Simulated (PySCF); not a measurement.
Input for PySCF:
```python
from pyscf import gto, scf, dft, solvent

mol = gto.Mole()
mol.atom = '''
    Si    0.00000000    0.00000000    0.00000000
'''
mol.basis = '6-31g'
mol.charge = 1
mol.spin = 1
mol.verbose = 3
mol.build()

mf = dft.UKS(mol)
mf.xc = 'pbe'
mf = mf.PCM()
mf.with_solvent.method = 'COSMO'
mf.with_solvent.eps = 2.3741
mf.kernel()
mf.analyze()
```

### Question
Estimate the HOMO energy that PBE/6-31G, COSMO(toluene) (PySCF) returns for this input.

### Answer
-9.47 eV

### Question
Give the total energy at the level PBE/6-31G, COSMO(toluene).

### Answer
-288.9490 Eh

These values belong to the state on which the SCF converged, which isn't shown to be the lowest.
